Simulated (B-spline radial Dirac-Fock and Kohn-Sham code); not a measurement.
**Electron momentum distribution of Pu⁵²⁺: Compton profiles**

System: the Pu⁵²⁺ ion, [Kr] 4d6.

Input of the calculation (task.json; shells as n, l, electrons):

```json
{"items": [{
  "Z": 94,
  "q": 52,
  "cfg": [[1, 0, 2], [2, 0, 2], [2, 1, 6], [3, 0, 2], [3, 1, 6], [3, 2, 10], [4, 0, 2], [4, 1, 6], [4, 2, 6]],
  "A": 244,
  "rrms": 5.8948,
  "do": ["scatter"],
  "s": [0.0, 0.05, 0.1, 0.15, 0.2, 0.25, 0.3, 0.35, 0.4, 0.45, 0.5, 0.6, 0.7, 0.8, 0.9, 1.0, 1.1, 1.2, 1.4, 1.6, 1.8, 2.0, 2.5, 3.0, 3.5, 4.0, 5.0, 6.0],
  "pz": [0, 0.1, 0.2, 0.3, 0.4, 0.5, 0.6, 0.8, 1.0, 1.2, 1.4, 1.6, 1.8, 2.0, 2.5, 3.0, 4.0, 5.0, 7.0, 10.0, 15.0, 20.0, 30.0, 40.0, 60.0, 100.0],
  "hv_scatter": [1000, 5000, 8047.8, 10000, 20000, 100000, 500000, 1000000]
}]}
```

Run with: `python xray_run.py task.json out`

The computed values come from a radial B-spline solver: the impulse approximation on Dirac-Fock densities. pz is in atomic units of momentum; subshell profiles are per electron, for a selection of subshells; open shells are spread over both j values by their weights.

| pz | J total | J 2p3/2 | J 3d3/2 | J 4p3/2 | J 4d5/2 |
| --- | --- | --- | --- | --- | --- |
| 0 | 1.589 | 0.0148 | 0.0232 | 0.0667 | 0.0496 |
| 0.6 | 1.584 | 0.0148 | 0.0232 | 0.0667 | 0.0496 |
| 0.8 | 1.581 | 0.0148 | 0.0232 | 0.0667 | 0.0496 |
| 1 | 1.576 | 0.0148 | 0.0232 | 0.0667 | 0.0496 |
| 1.2 | 1.570 | 0.0148 | 0.0232 | 0.0666 | 0.0496 |
| 1.4 | 1.564 | 0.0148 | 0.0232 | 0.0665 | 0.0496 |
| 1.6 | 1.556 | 0.0148 | 0.0232 | 0.0663 | 0.0496 |
| 1.8 | 1.547 | 0.0148 | 0.0232 | 0.0661 | 0.0496 |
| 2 | 1.537 | 0.0148 | 0.0232 | 0.0657 | 0.0495 |
| 2.5 | 1.508 | 0.0148 | 0.0232 | 0.0644 | 0.0495 |
| 3 | 1.471 | 0.0148 | 0.0232 | 0.0624 | 0.0493 |
| 4 | 1.380 | 0.0148 | 0.0232 | 0.0556 | 0.0484 |
| 5 | 1.268 | 0.0148 | 0.0232 | 0.0458 | 0.0463 |
| 7 | 1.019 | 0.0148 | 0.0230 | 0.0244 | 0.0369 |
| 10 | 0.7119 | 0.0145 | 0.0220 | 0.00811 | 0.0174 |
| 15 | 0.4389 | 0.0136 | 0.0176 | 0.00620 | 0.00355 |
| 20 | 0.2835 | 0.0119 | 0.0115 | 0.00277 | 0.00295 |
| 30 | 0.1246 | 0.00763 | 0.00354 | 0.000492 | 0.00137 |
| 40 | 0.06179 | 0.00416 | 0.000961 | 0.000439 | 0.000377 |
| 60 | 0.02066 | 0.00105 | 8.71e-05 | 0.000142 | 2.96e-05 |
| 100 | 0.004959 | 8.59e-05 | 2.34e-06 | 1.08e-05 | < 1e-6 |

J(0) = 1.589. The 4p3/2 subshell gives the largest part, 17 %.

Mean momentum ⟨p⟩ by subshell (a.u.): 1s1/2 116, 2s1/2 41.2, 2p1/2 53.4, 2p3/2 42.4, 3s1/2 20.7, 3p1/2 24.5, 3p3/2 21.3, 3d3/2 25.5, 3d5/2 24.5, 4s1/2 12.3, 4p1/2 13.8, 4p3/2 12.7, 4d3/2 14.3, 4d5/2 14.0.
